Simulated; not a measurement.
Reactions of CH4Br2Si (`[SiH3]C(Br)Br`).

Isolated molecules relaxed with PBE0-D4/def2-TZVP; ΔE leaves out vibrations. CCSD(T)/CBS adds triple-zeta CCSD(T) − MP2 to the extrapolated MP2 energy (def2 sets, frozen cores). This one scheme is used for every species. DFT in def2-TZVPP. def2 core potentials past Kr. For Br, Ge, Sn outer-core shells are correlated without core-valence functions, which leaves a few kJ/mol of doubt a bond. Scalar relativity is left out up to krypton. Each species was taken in one conformer, which may not be the lowest. Close contacts that the SMILES don't draw, and that count in the energies: H···Al 1.98 Å in `[CH3][AlH][SiH2]S[SiH3]`.

```json
{"reaction": "`[SiH3]C(Br)Br` + H–F → `FC([SiH3])Br` + HBr", "r2SCAN-D4 (kJ/mol)": "22", "CCSD(T)/CBS(def2) (kJ/mol)": "43"}
{"reaction": "`[SiH3]C(Br)Br` + `[CH3][AlH][SiH2]S` → `[CH3][AlH][SiH2]S[SiH3]` + `BrCBr`", "r2SCAN-D4 (kJ/mol)": "-92", "CCSD(T)/CBS(def2) (kJ/mol)": "-82"}
{"reaction": "`[SiH3]C(Br)Br` + H₂O → `OC([SiH3])Br` + HBr", "r2SCAN-D4 (kJ/mol)": "9", "CCSD(T)/CBS(def2) (kJ/mol)": "26"}
{"reaction": "`[SiH3]C(Br)Br` + `[OH][SnH]([F])[F]` → `[F][SnH]([F])[O][SiH3]` + `BrCBr`", "r2SCAN-D4 (kJ/mol)": "-100", "CCSD(T)/CBS(def2) (kJ/mol)": "-101"}
{"reaction": "`[SiH3]C(Br)Br` + `[NH2][Ge][OH]` → `[NH2][Ge][O][SiH3]` + `BrCBr`", "r2SCAN-D4 (kJ/mol)": "-109", "CCSD(T)/CBS(def2) (kJ/mol)": "-107"}
```

Largest T1 diagnostic: 0.015, for `[OH][SnH]([F])[F]`.

Wall-clock times of runs on species here (2 to 14 atoms): PBE0-D4/def2-TZVPP single point (13 runs), 0.15 to 5 s each; CCSD(T)/def2-TZVPP single point (13 runs), 0.25 s to 14 min each. They ran on 2 to 4 threads of various AMD EPYC and Arm Neoverse processors (where recorded). Some hosts were shared, so the times are rough. The program was a development build.
